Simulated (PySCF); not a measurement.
# Electron correlation in Es⁸⁶⁺ (einsteinium, charge +86)

[Ne] 3s2 3p1, 2P determinant. All numbers are calculated (PySCF 2.14, scalar relativity by spin-free X2C-1e, in an uncontracted even-tempered set (16 s from 32 bohr⁻², ratio 2.5; 13 p from 42 bohr⁻², ratio 2.5; 4 d from 160 bohr⁻², ratio 2.7; 4 f from 240 bohr⁻², ratio 2.7)). Frozen: 1s2; 11 electrons correlated; the 18 highest virtual orbitals of each spin left out.

```tsv
level	correlation energy (mhartree)
CCSD	-546.86
(T)	-0.15
CCSD(T)	-547.01
```

Diagnostics: T1 = 9.6e-05, D1 = 0.0004, largest double amplitude 0.014.

Spin-orbit coupling, absent here, splits the open shell strongly.

Cost of the coupled-cluster step: of the order of 40 core-seconds, for 11 correlated electrons.

At this charge the one-electron X2C treatment keeps the bare 1/r₁₂, with no two-electron picture change or Breit term. The effect here is smaller than on the frozen 1s shell; and a scalar Hamiltonian misses the large spin-orbit splitting of the p shells, which matters for ns² → np² pairs.
